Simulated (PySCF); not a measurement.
Fine-structure interval of Lr⁶⁶⁺ by level of theory

Lr⁶⁶⁺ [Kr] 4d1 [4d3/2^1, M_J = 3/2] → Lr⁶⁶⁺ [Kr] 4d1 [4d5/2^1, M_J = 5/2], as a difference of total energies. Computed with PySCF 2.14 in an uncontracted even-tempered set (15 s from 13 bohr⁻², ratio 2.8; 14 p from 17 bohr⁻², ratio 2.8; 9 d from 17 bohr⁻², ratio 2.8; 3 f from 59 bohr⁻², ratio 3), with the two-component X2C-1e Hamiltonian. Correlated levels: [Ar] 3d10 frozen; the 88 highest virtual spinors dropped. "Screened" scales the spin-orbit matrix elements by Boettger's factors to mimic the two-electron term; Breit and QED terms are absent.

```
                    method  fine-structure interval (cm⁻¹)
 GHF (screened spin-orbit)                          890190
GMP2 (screened spin-orbit)                          892090
     GHF (bare spin-orbit)                          987990
```
